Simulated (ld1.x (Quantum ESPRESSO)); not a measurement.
Wu–Cohen ultrasoft dataset for dysprosium, scalar-relativistic all-electron reference.

* Element: Dy
* Generator: ld1.x (Quantum ESPRESSO) 7.5
* Type: ultrasoft
* Functional: Wu–Cohen
* Relativity: scalar-relativistic
* Frozen core: [Kr] 4d10
* Valence charge: 20
* Reference configuration: 4f10 5s2 5p6 5d0 6s1.5 6p0 (charge +0.5)
* Partial waves: 5s (bound): rcut 2.05, rcutus 2.60 bohr; 6s (bound): rcut 2.05, rcutus 2.60 bohr; 5p (bound): rcut 2.05, rcutus 2.40 bohr; 6p (bound, empty): rcut 2.05, rcutus 2.40 bohr; 5d (bound, empty): rcut 3.65, rcutus 3.95 bohr; 5d channel at 0.45 Ry: rcut 3.65, rcutus 3.95 bohr; 4f (bound): rcut 1.30, rcutus 1.60 bohr; 4f channel at 0.2 Ry: rcut 1.30, rcutus 1.60 bohr
* Local potential: all-electron potential smoothed inside 1.70 bohr (lloc = -1)
* Core correction: none
* Augmentation charge: PSQ, inside the norm-conserving radii

Q: Does this generation succeed?

A: No. ld1.x (Quantum ESPRESSO) 7.5 stopped with "find_q: problem finding q": no Bessel wave vectors were found that match the logarithmic derivative at the chosen radius.

Timing: the run behind this lasted 0.2 s of wall time on one thread (processor not recorded).
